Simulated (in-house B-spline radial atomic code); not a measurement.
Atomic self-consistent-field run: Bh⁶⁺ (an excited or competing configuration). Level of theory: Dirac-Hartree-Fock, average of the jj configuration, Fermi nucleus of rms radius 5.97332 fm; calculated with a radial B-spline atomic code at the basis-set limit.

In the input, a minus or plus after the letter marks the j = l - 1/2 or j = l + 1/2 subshell.

Command:
```bash
python run_scf.py task.json out
```
Settings (nuclear radius in fm, mass in u):
```
Z                107
configuration    1s2 2s2 2p6 3s2 3p6 3d10 4s2 4p6 4d10 4f14 5s2 5p6 5d10 5f14 6s2 6p6 6d+1
hamiltonian      dirac
method           hf
spin_polarised   False
nucleus          fermi
rms_radius       5.97332
atomic_mass      270.13337
speed_of_light   137.035999084
```

Output (hartree, bohr):
```
 radial grid: 68 intervals, B-splines of order 8, outer radius 28.6567 bohr

 iter        energy (Eh)    residual
    1      -41741.069252    3.36e+00
    2      -41757.222338    5.76e-01
    3      -41762.604453    1.31e-01
    4      -41762.865632    5.38e-02
    5      -41762.895188    1.36e-02
    6      -41762.897576    3.12e-03
    7      -41762.897745    7.57e-04
    8      -41762.897762    1.25e-04
    9      -41762.897762    3.92e-06
   10      -41762.897762    3.81e-07

 total energy                    -41762.89776
 kinetic                           56768.0469
 electron-nucleus                -112786.6361
 electron-electron                 14255.6914

 first-order corrections (not in the total)
   Gaunt                            74.0767
   retardation                      -7.6041
   frequency dependence             -2.0739
   self-energy                      68.2375
   Uehling                         -22.2072
   Wichmann-Kroll                    1.3634
   recoil                            0.0433

 orbital      occ     eigenvalue          <r>       <r^2>       <1/r>       <r^4>     <1/r^3>       r_max    small
 1s1/2      2.000     -6258.8762     0.010697 0.000165154     166.112 8.33334e-08           -    0.005949  1.83e-01
 2s1/2      2.000     -1254.1179    0.0439297  0.00236522     43.7497 1.03295e-05           -     0.03778  4.47e-02
 2p1/2      2.000     -1216.2306     0.034603  0.00155935     43.9812 5.56488e-06           -     0.02544  4.51e-02
 2p3/2      4.000      -907.6529    0.0470745  0.00270738     27.2044 1.45083e-05       61954     0.03653  3.52e-02
 3s1/2      2.000      -337.1272      0.11565   0.0154944     15.5171 0.000368835           -       0.108  1.56e-02
 3p1/2      2.000      -319.4525     0.107523   0.0136626      15.478  0.00030277           -     0.09884  1.57e-02
 3p3/2      4.000      -245.0620     0.129684   0.0196153     11.0292 0.000604883     16505.2      0.1204  1.28e-02
 3d3/2      4.000      -218.0198     0.110979   0.0144735     10.9088 0.000369911     2965.83     0.09149  1.26e-02
 3d5/2      6.000      -204.6736     0.117166   0.0160049     10.1797 0.000443282     2058.46     0.09691  1.20e-02
 4s1/2      2.000       -97.4073     0.248643   0.0699928     6.61463  0.00700171           -      0.2393  5.97e-03
 4p1/2      2.000       -88.9611     0.244827   0.0684475     6.51845  0.00685093           -      0.2341  5.89e-03
 4p3/2      4.000       -67.9583     0.285009   0.0923809     5.03712   0.0123659     4756.59      0.2734  4.83e-03
 4d3/2      4.000       -54.8389     0.277378   0.0886563      4.8592   0.0119782     829.856      0.2598  4.59e-03
 4d5/2      6.000       -51.2713      0.28856   0.0957173     4.60033   0.0138977     557.357      0.2704  4.35e-03
 4f5/2      6.000       -34.0351     0.268898   0.0835726     4.36842   0.0118623      148.19       0.223  3.98e-03
 4f7/2      8.000       -33.0190     0.274146   0.0867109     4.27189   0.0127095     135.549      0.2275  3.88e-03
 5s1/2      2.000       -26.6078     0.500717    0.280463     3.00108    0.109539           -      0.4819  2.13e-03
 5p1/2      2.000       -22.8944     0.512331    0.294988     2.89124    0.123252           -      0.4889  2.02e-03
 5p3/2      4.000       -17.1868     0.592981    0.394699     2.33237     0.22079     1257.38      0.5637  1.61e-03
 5d3/2      4.000       -11.7103     0.637387     0.46083     2.11599    0.315318     193.022      0.5888  1.37e-03
 5d5/2      6.000       -10.8650     0.663452    0.499003     2.01147    0.369985     126.787      0.6115  1.28e-03
 5f5/2      6.000        -4.4612     0.806211    0.758935     1.60923    0.985019      23.011      0.6789  8.63e-04
 5f7/2      8.000        -4.3069     0.827436    0.800321      1.5648     1.10305     20.4972      0.6931  8.24e-04
 6s1/2      2.000        -6.7329      1.05561      1.2422     1.30565     2.17404           -      0.9835  5.88e-04
 6p1/2      2.000        -5.3685      1.12775     1.42199     1.21088     2.88751           -       1.039  5.20e-04
 6p3/2      4.000        -4.2130      1.33859     1.99752    0.972279     5.67152     233.431       1.227  3.68e-04
 6d5/2      1.000        -2.6420      1.72975     3.34822    0.731817     16.3257     16.4818       1.546  2.16e-04
```

Cost of the run: 1.7 s on 1 thread of Arm Neoverse V1 (shared host).

For the Dirac Hamiltonian the kinetic term is c α·p + (β - 1)c².
